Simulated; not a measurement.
Reactions of BH$_{4}$NOSe (`NB(O)[SeH]`).

Calculated with an electronic-structure code (gas phase, PBE0-D4/def2-TZVP geometries, no zero-point term in ΔE). CCSD(T)/CBS is the MP2 limit (def2-TZVPP, def2-QZVPP) plus CCSD(T) − MP2 in def2-TZVPP, frozen cores. This one scheme is used for every species, atoms too. Functionals use def2-TZVPP. Open shells (•) are unrestricted, without spin–orbit coupling. Spin–orbit coupling would lower the free atoms: a little for B, O; clearly for Se. For Se outer-core shells are correlated without core-valence functions, so the limit isn't a true one: a few kJ/mol of doubt a bond, and 10 to 20 or more in all where bonds break to atoms. Scalar relativity is left out up to krypton. One conformer a species, not always the lowest.

| reaction | PBE0-D4 (kcal/mol) | CCSD(T)/CBS(def2) (kcal/mol) |
| --- | --- | --- |
| `NB(O)[SeH]` + `[CH3][Zn][F]` → `[F][Zn][CH2][SeH]` + `NBO` | 23.3 | 22.5 |
| `NB(O)[SeH]` + H₂ → `NB[SeH]` + H₂O | 17.3 | 17.1 |
| `NB(O)[SeH]` + CH₃NH₂ → `NCB(O)[SeH]` + NH₃ | 22.6 | 22.5 |
| `NB(O)[SeH]` → B• + 4 H• + N• + O• + Se• | 707.6 | 708.2 |
| `NB(O)[SeH]` + HCl → `NB(O)Cl` + H₂Se | -11.5 | -10.7 |
| `NB(O)[SeH]` → `N[B]O`• + `[SeH]`• | 91.2 | 94.9 |
| `NB(O)[SeH]` + `C=N` → `C=NB(N)O` + H₂Se | -0.6 | -0.1 |
| `NB(O)[SeH]` + CH₃OH → `NB([SeH])CO` + H₂O | 22.2 | 21.9 |
| `NB(O)[SeH]` + ethylene → `C=CB(O)[SeH]` + NH₃ | 17.8 | 17.6 |
| `NB(O)[SeH]` + H–F → `NB(F)[SeH]` + H₂O | -6.4 | -6.1 |

Largest T1 diagnostic: 0.016, for `[CH3][Zn][F]`.

Wall times of runs on species here (2 to 11 atoms): PBE0-D4/def2-TZVPP single point (23 runs), 0.05 to 3.7 s each; PBE0-D4/def2-TZVP vibrational analysis (21 runs), 0.15 s to 3.2 min each. They ran on 2 to 4 threads of various AMD EPYC, Arm Neoverse and Intel Xeon processors (where recorded). Some hosts were shared with other jobs. The program was a development build.
